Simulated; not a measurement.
Computed with an electronic-structure code on PBE0-D4/def2-TZVP structures; ΔE is electronic, products minus reactants. CCSD(T)/CBS adds triple-zeta CCSD(T) − MP2 to the extrapolated MP2 energy (def2 sets, frozen cores). This one scheme is used for every species. Functionals use def2-TZVPP. B3LYP here is the variant with VWN-RPA as its local correlation; programs differ in this. For Ga, Se outer-core shells are correlated without core-valence functions, which leaves a few kJ/mol of doubt a bond. Scalar relativity is left out up to krypton. One conformer a species, not always the lowest.

`[F][Ga]([F])[CH2][SeH]` + H–F → `[F][Ga]([F])[F]` + `C[SeH]`  (ligand exchange at a Ga–C bond)

```json
{"level": "B3LYP-D4", "ΔE (kJ/mol)": "-59.8"}
{"level": "B2PLYP", "ΔE (kJ/mol)": "-68.9"}
{"level": "PBE", "ΔE (kJ/mol)": "-57.4"}
{"level": "MP2/CBS(def2)", "ΔE (kJ/mol)": "-47.4"}
```

(1) What does CCSD(T)/CBS give? (An estimate is asked.)

Largest T1 diagnostic among the species: 0.015.

Answers

(1) The program gave: -48.9 kJ/mol. The listed levels differ from it by -10.9, -20.0, -8.5, 1.5 kJ/mol.

The D4 term adds +10.3 kJ/mol with B3LYP and +5.6 kJ/mol with PBE0; it sums over pairs of atoms, weighted by their polarisabilities, and B3LYP, whose exchange is more repulsive, gets the larger term. Leaving LDA and LC-ωPBE aside and taking each functional with its dispersion term where it has one, the values, not all of them listed here, spread over 20.5 kJ/mol, from B97M-V to PBE-D4. LDA lies +14.6 kJ/mol from PBE without D4.

CCSD(T)/CBS has its own doubt, a few kJ/mol and more with outer-core shells, so smaller differences from it don't rank the levels.

Wall-clock times of runs on species here (2 to 8 atoms): PBE-D4/def2-TZVPP single point (4 runs), 0.2 to 3 s each; B3LYP-D4/def2-TZVPP single point (4 runs), 0.25 to 6.5 s each; PBE0-D4/def2-TZVP relaxation (4 runs), 0.76 s to 1.8 min each; PBE0-D4/def2-TZVP vibrational analysis (4 runs), 1.2 s to 3.2 min each. They ran on 2 to 4 threads of Arm Neoverse V2 (where recorded). Some hosts were shared with other jobs. The program was a development build.
